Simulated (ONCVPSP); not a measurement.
# Transferability test, ONCV potential for Ca (Z = 20)

| Property | Result |
| --- | --- |
| Element | calcium |
| Generator | ONCVPSP 4.0.1 |
| Type | optimised norm-conserving Vanderbilt (ONCV) |
| Functional | PBE |
| Relativity | scalar-relativistic |
| Frozen core | [Ne] |
| Valence charge | 10 |
| Reference configuration | 3s2 3p6 3d0.5 4s1.5 |
| Partial waves | 3s+4s: rc 2.15 bohr, ncon 3, nbas 7, qcut 6.7 1/bohr, 3 projectors, debl 3.7 Ha; 3p: rc 1.25 bohr, ncon 4, nbas 7, qcut 7.7 1/bohr, 2 projectors, debl 2.2 Ha; 3d: rc 2.05 bohr, ncon 4, nbas 9, qcut 9.1 1/bohr, 3 projectors, debl 0.7 Ha; f scattering state at 0.39 Ha: rc 2.05 bohr, ncon 4, nbas 7, qcut 4.7 1/bohr, 2 projectors, debl 2.7 Ha |
| Local potential | polynomial inside 1.20 bohr (lpopt 1, dvloc0 3 Ha) |
| Core correction | Teter function fitted to the true core (icmod 2), fcfact 0.5 |

Energies are relative to the spin-unpolarised reference configuration 3s2 3p6 3d0.5 4s1.5; without spin polarisation the order of configurations can differ from experiment. Not all tests gave a result: 1 of 4 tests not solved or not reliable.

| valence configuration | charge | ΔE all-electron (eV) | error AE − PS (meV) |
| --- | --- | --- | --- |
| 3s2 3p6 3d0 4s2 | 0 | -1.053 | +2.5 |
| 3s2 3p6 3d0 4s1 | +1 | 5.257 | +3.2 |
| 3s2 3p6 3d0 4s1.5 | +0.5 | 1.451 | +2.9 |

Levels in the configuration 3s2 3p6 3d0 4s2:

```tsv
level	all-electron (eV)	pseudo (eV)
3s	-47.092	-47.064
3p	-28.008	-27.989
4s	-3.766	-3.766
```

Run time: the ONCVPSP run behind this needed 4.7 s (wall time) on one thread (processor not recorded).
